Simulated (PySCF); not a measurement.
## From computed data to an observable: oscillator strength and radiative lifetime

Ga(H)2(OH)(SH2) (GaH5OS), SMILES S.[GaH2][OH] (of its parts, which are bonded in the computed structure), neutral, multiplicity 1.

Geometry: B3LYP-D3(BJ)/def2-SVP.

TDA-M06-2X/def2-SVPD in PySCF puts the first singlet state with f over 0.02 at 6.93 eV (vertical), with the transition dipole (-0.231, -0.386, -0.072) in atomic units.

**Question.** Find the oscillator strength, the wavelength and the radiative lifetime that this transition would have in vacuum if emission retraced absorption.

**Answer.** 
|μ|² = 0.2075 au, so |μ| = 1.16 D. ΔE = 6.93/27.211 = 0.2547 hartree. f = (2/3) ΔE |μ|² = 0.035 (the program prints 0.035).
λ = 1239.84/6.93 = 179 nm; ν = 55894 cm⁻¹.
Einstein's coefficient A = 0.6670 ν² f s⁻¹ (ν in cm⁻¹) = 7.3e7 s⁻¹, so τ = 1/A = 14 ns. This state is S3; the lower singlets have f = 0.015, 0.001. The figure is the radiative limit of this one transition; relaxation, internal conversion, crossing to triplets and a medium change what is measured.
